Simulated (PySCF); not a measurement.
Computed vibrations of Pm(CH3)3

Pm(CH3)3 (singlet in the valence; each metal's 4f electrons, 4 of them, lie in its core potential, out of spins and levels). PySCF 2.14.0, RKS BP86, Pm lcecp-1-SVP with ECP50, C def2-SVP, H def2-SVP; non-relativistic Hamiltonian with scalar-relativistic core potentials where named; density fitting; no spin-orbit coupling. Central differences of gradients.

```xyz
13

Pm    0.0000    0.0000    0.2452
C     2.2155   -0.0024   -0.7514
H     2.2671    0.7218   -1.5990
H     3.0303    0.2853   -0.0422
H     2.4865   -1.0025   -1.1651
C    -1.1057    1.9199   -0.7514
H    -1.7587    1.6024   -1.5990
H    -1.7622    2.4816   -0.0422
H    -0.3750    2.6546   -1.1651
C    -1.1098   -1.9175   -0.7514
H    -0.5084   -2.3243   -1.5990
H    -1.2681   -2.7669   -0.0422
H    -2.1115   -1.6521   -1.1651
```

Run from Python with OMP_NUM_THREADS=2. Where DIIS fails, smearing, a level shift and second-order steps follow.
It took 2.9 min on 2 threads of Arm Neoverse V1, on a shared host.

**Question.** What are the harmonic wavenumbers and infrared intensities?

**Answer.** Modes are labelled in C3; negative numbers are unstable modes, those under 60 cm⁻¹ near the noise; a finer grid moves soft modes by up to 10 cm⁻¹.
| cm⁻¹ | km/mol | symmetry |
| --- | --- | --- |
| 38 | 0.5 | a |
| 42 | 0.1 | e |
| 42 | 0.1 | e |
| 90 | 2.3 | a |
| 107 | 0.2 | e |
| 107 | 0.2 | e |
| 316 | 0.4 | a |
| 320 | 11.2 | e |
| 320 | 11.2 | e |
| 382 | 8.0 | a |
| 384 | 64.5 | e |
| 384 | 64.5 | e |
| 428 | 34.7 | a |
| 445 | 52.9 | e |
| 445 | 52.9 | e |
| 1075 | 0.0 | e |
| 1075 | 0.0 | e |
| 1078 | 0.1 | a |
| 1352 | 2.6 | a |
| 1356 | 2.3 | e |
| 1356 | 2.3 | e |
| 1364 | 0.7 | e |
| 1364 | 0.7 | e |
| 1365 | 3.6 | a |
| 2899 | 19.9 | e |
| 2899 | 19.9 | e |
| 2902 | 0.4 | a |
| 2986 | 6.4 | e |
| 2986 | 6.4 | e |
| 2988 | 60.6 | a |
| 3001 | 1.3 | a |
| 3004 | 20.7 | e |
| 3004 | 20.7 | e |

**Question.** Is this a minimum?

**Answer.** Yes, within the noise of the softest modes. Ideal gas at 298.15 K and 1 bar: S = 442.2 J/(mol K), Cp = 146.2 J/(mol K), H − H(0 K) = 30.6 kJ/mol (rigid rotor, harmonic modes, spin degeneracy alone, that of the 4f electrons in the core included; the modes under 60 cm⁻¹ make these uncertain).

An lcecp potential fixes the number of 4f electrons, so in runs with it no electron can move into or out of that shell.
